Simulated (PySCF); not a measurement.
Compound: Mo(CO)6, C6MoO6 (singlet state).
Bonds: Mo1–C2, Mo1–C4, Mo1–C6, Mo1–C8, Mo1–C10, Mo1–C12, C2–O3, C4–O5, C6–O7, C8–O9, C10–O11, C12–O13.

Computed by this run: PBE0-D3(BJ)/def2-SVP geometry optimisation, gas phase, def2 core potentials past Kr (PySCF); density fitting, grid level 1; the optimiser is geomeTRIC in internal coordinates, started from a GFN2-xTB structure with every atom displaced at random (about 0.03 Å).

Step 0: E = -20328.0022 eV
```
atom  x, y, z in Å  |  force x, y, z in eV/Å
Mo1     0.0633   -0.0761    0.0142   -1.746   4.854  -1.122
C2     -0.0318   -0.0124    1.9751    0.208  -0.648  -1.130
O3     -0.0941   -0.0013    3.0900   -0.192   0.244   3.328
C4      0.1078    0.0169   -1.9884   -0.707  -0.814  -3.460
O5     -0.0010    0.0027   -3.1440    0.482   0.318   2.171
C6      1.9703    0.0175   -0.0040    6.403  -0.903   0.423
O7      3.1453   -0.0084   -0.0058   -3.033   0.429  -0.121
C8     -1.9310    0.0021   -0.0271   -6.198  -0.913   0.520
O9     -3.1173   -0.0123    0.0331    4.660   0.354  -0.418
C10    -0.0145    1.9730    0.0375    0.252   0.191  -0.096
O11    -0.0388    3.1061    0.0397   -0.101   0.614   0.054
C12     0.0321   -1.9766    0.0228    0.226   0.823  -0.131
O13    -0.0596   -3.0833   -0.0209   -0.256  -4.548  -0.017
```

Step 1: E = -20328.9920 eV
```
atom  x, y, z in Å  |  force x, y, z in eV/Å
Mo1     0.0392   -0.0367   -0.0024   -0.363   1.605  -0.112
C2      0.0262   -0.0300    2.0347   -0.209  -0.153  -0.340
O3      0.0101   -0.0269    3.1709    0.054   0.047   0.631
C4      0.0289    0.0287   -2.0513   -0.234  -0.403  -0.562
O5     -0.0749    0.0343   -3.1913    0.209   0.134   0.416
C6      2.0503    0.0010    0.0674    1.666  -0.324  -0.055
O7      3.2014   -0.0134    0.1006   -1.006   0.143  -0.004
C8     -2.0086    0.0021   -0.0740   -1.155  -0.393   0.351
O9     -3.1579    0.0033   -0.0551    0.967   0.121  -0.161
C10    -0.0225    2.0429    0.0038    0.185  -0.468  -0.018
O11    -0.0478    3.1799    0.0028   -0.059   0.267   0.020
C12     0.0271   -2.0510    0.0176   -0.120   0.079  -0.265
O13    -0.0410   -3.1861   -0.0017    0.066  -0.655   0.098
```

Task: Estimate the geometry and energy of step 2. (The exact step hangs on the optimiser's Hessian estimate; all steps are aligned on step 1, rigid shifts and turns removed.)

Result: E = -20329.0377 eV, largest force 0.633 eV/Å
```
atom  x, y, z in Å  |  force x, y, z in eV/Å
Mo1     0.0347   -0.0161    0.0048   -0.321   0.302  -0.160
C2     -0.1117    0.0061    2.0519    0.439  -0.103   0.163
O3     -0.1873    0.0278    3.1917   -0.107   0.013  -0.139
C4      0.0804   -0.0058   -2.0513   -0.285  -0.008   0.249
O5      0.0462   -0.0009   -3.1902    0.110   0.008  -0.202
C6      2.0815    0.0174   -0.0582   -0.113  -0.132   0.394
O7      3.2206    0.0294   -0.0938    0.215   0.040  -0.099
C8     -2.0235   -0.0330    0.0165    0.623   0.035  -0.105
O9     -3.1595   -0.0357    0.0486   -0.566  -0.014  -0.015
C10     0.0339    2.0407    0.0512   -0.040  -0.181  -0.131
O11     0.0301    3.1803    0.0768    0.012   0.146   0.037
C12     0.0165   -2.0597   -0.0067   -0.030  -0.356  -0.014
O13    -0.0314   -3.2025   -0.0192    0.062   0.250   0.021
```

The energy changes by -0.0458 eV. The first-order estimate −F·Δx gives -0.1846 eV and the mean of the old and new forces, exact on a quadratic surface, -0.0462 eV. The step makes an angle of 83° with the force vector and moves no atom by more than 0.206 Å.

The cost below is that of the whole optimisation. The run took 4.5 min of wall time on one thread of an Intel Xeon Platinum 8275CL at 3.00 GHz, no GPU, shared host with 96 logical CPUs at a one-minute load of 33, and the process peaked at 0.97 GiB of memory.
